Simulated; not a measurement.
Reaction (ligand exchange at the Sn–C bond): `CN[CH2][SnH3]` + ethanol → `CC[O][SnH3]` + dimethylamine

Isolated molecules relaxed with PBE0-D4/def2-TZVP; ΔE leaves out vibrations. CBS: MP2 limit from def2 TZ/QZ plus the TZ coupled-cluster correction, frozen cores. Functionals use def2-TZVPP. B3LYP here is the variant with VWN-RPA as its local correlation; programs differ in this. Elements past krypton have def2 core potentials. For Sn outer-core shells are correlated without core-valence functions, which leaves a few kJ/mol of doubt a bond. Each species was taken in one conformer, which may not be the lowest.

```json
{"level": "PBE-D4", "ΔE (kJ/mol)": "-39.0", "difference from CCSD(T)/CBS": "4.2"}
{"level": "r2SCAN-D4", "ΔE (kJ/mol)": "-46.1", "difference from CCSD(T)/CBS": "-2.9"}
{"level": "PBE0-D4", "ΔE (kJ/mol)": "-37.6", "difference from CCSD(T)/CBS": "5.6"}
{"level": "B3LYP-D4", "ΔE (kJ/mol)": "-46.4", "difference from CCSD(T)/CBS": "-3.2"}
{"level": "ωB97X-V", "ΔE (kJ/mol)": "-45.5", "difference from CCSD(T)/CBS": "-2.3"}
{"level": "ωB97M-V", "ΔE (kJ/mol)": "-41.6", "difference from CCSD(T)/CBS": "1.6"}
{"level": "B2PLYP", "ΔE (kJ/mol)": "-47.2", "difference from CCSD(T)/CBS": "-4.0"}
{"level": "PBE", "ΔE (kJ/mol)": "-39.7", "difference from CCSD(T)/CBS": "3.5"}
{"level": "r2SCAN", "ΔE (kJ/mol)": "-46.2", "difference from CCSD(T)/CBS": "-3.0"}
{"level": "PBE0", "ΔE (kJ/mol)": "-38.2", "difference from CCSD(T)/CBS": "5.0"}
{"level": "B3LYP", "ΔE (kJ/mol)": "-47.6", "difference from CCSD(T)/CBS": "-4.4"}
{"level": "HF/def2-TZVPP", "ΔE (kJ/mol)": "-55.3", "difference from CCSD(T)/CBS": "-12.1"}
{"level": "MP2/def2-TZVPP", "ΔE (kJ/mol)": "-39.6", "difference from CCSD(T)/CBS": "3.6"}
{"level": "SCS-MP2/def2-TZVPP", "ΔE (kJ/mol)": "-44.7", "difference from CCSD(T)/CBS": "-1.5"}
{"level": "CCSD/def2-TZVPP", "ΔE (kJ/mol)": "-40.7", "difference from CCSD(T)/CBS": "2.5"}
{"level": "CCSD(T)/def2-TZVPP", "ΔE (kJ/mol)": "-40.1", "difference from CCSD(T)/CBS": "3.1"}
{"level": "HF/def2-QZVPP", "ΔE (kJ/mol)": "-57.1", "difference from CCSD(T)/CBS": "-13.9"}
{"level": "MP2/def2-QZVPP", "ΔE (kJ/mol)": "-42.0", "difference from CCSD(T)/CBS": "1.2"}
{"level": "SCS-MP2/def2-QZVPP", "ΔE (kJ/mol)": "-46.8", "difference from CCSD(T)/CBS": "-3.6"}
{"level": "HF/CBS(def2)", "ΔE (kJ/mol)": "-57.4", "difference from CCSD(T)/CBS": "-14.2"}
{"level": "MP2/CBS(def2)", "ΔE (kJ/mol)": "-42.7", "difference from CCSD(T)/CBS": "0.5"}
{"level": "CCSD/CBS(def2)", "ΔE (kJ/mol)": "-43.8", "difference from CCSD(T)/CBS": "-0.6"}
{"level": "CCSD(T)/CBS", "ΔE (kJ/mol)": "-43.2", "difference from CCSD(T)/CBS": "0"}
```

Largest T1 diagnostic among the species: 0.013.

In def2-TZVPP, CCSD(T) changes the Hartree–Fock value by +15.2 kJ/mol (the triples alone add +0.6 kJ/mol) and MP2 changes it by +15.7 kJ/mol.

CCSD(T)/CBS has its own doubt, a few kJ/mol and more with outer-core shells, so smaller differences from it don't rank the levels.

Wall times of runs on species here (9 to 13 atoms): PBE-D4/def2-TZVPP single point (4 runs), 1.8 to 3.3 s each; B3LYP-D4/def2-TZVPP single point (4 runs), 2.3 to 6.5 s each; B97M-V/def2-TZVPP single point (3 runs), 5.5 to 12 s each; wB97M-V/def2-TZVPP single point (4 runs), 6 to 14 s each; MP2/def2-QZVPP single point (4 runs), 12 to 33 s each; CCSD(T)/def2-TZVPP single point (4 runs), 26 s to 5.4 min each. They ran on 2 to 4 threads of Arm Neoverse V1 (where recorded). Some hosts were shared, and the program was a development build.
